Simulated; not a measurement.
Np LIII, 41 electrons, occupied as [Kr] 4d5.

All-electron calculation, scalar-relativistic Kohn-Sham, PBEsol, spin-polarised, spherical densities, finite nucleus; open shells are filled with parallel spins first (spin-orbit coupling, left out, can overturn this in heavy ions); Fermi nuclear charge, rms radius 5.7436 fm. Program: a radial shooting solver on a logarithmic mesh with Libxc functionals.

Energy parts (hartree):
total: -26766.9686
kinetic: 31917.0474
electron-nucleus: -63636.1757
Hartree: 5316.0291
exchange-correlation: -363.8694

Orbitals (lengths in bohr, moments of r in powers of bohr):
orbital,occ.,eigenvalue (hartree),<1/r>,<r^2>
1s up,1,-4471.814,124.9,0.0002542
1s down,1,-4471.806,124.9,0.0002542
2s up,1,-920.2597,29.47,0.003787
2s down,1,-919.9816,29.48,0.003787
2p up,3,-779.3769,24.49,0.003401
2p down,3,-779.1351,24.50,0.003400
3s up,1,-304.4093,10.98,0.02380
3s down,1,-304.2508,10.98,0.02378
3p up,3,-265.1193,9.584,0.02541
3p down,3,-264.9444,9.587,0.02537
3d up,5,-232.3613,8.877,0.02098
3d down,5,-232.1156,8.877,0.02096
4s up,1,-139.2023,5.224,0.09565
4s down,1,-138.5339,5.222,0.09571
4p up,3,-124.9169,4.694,0.1062
4p down,3,-124.2608,4.689,0.1063
4d up,5,-111.9313,4.363,0.1060
4d down,0,-111.2712,4.360,0.1063

The highest occupied level is 4d up at -3045.8 eV. The spin density at the nucleus is -182.3 e/bohr^3 (1s -22.9, 2s -162.6, 3s -16.5, 4s 19.7). Spin moment in Bohr magnetons: 5. For comparison, the ionisation energy in NIST's Atomic Spectra Database is 3041 eV (theoretical). In exact Kohn-Sham theory the highest level is minus the ionisation energy; the functional's error, spin-orbit coupling or QED terms that a run lacks, the filling of open shells and the uncertainty of a tabulated value can all part the two.

The run behind this took 0.17 s (wall time) on one thread (processor not recorded).
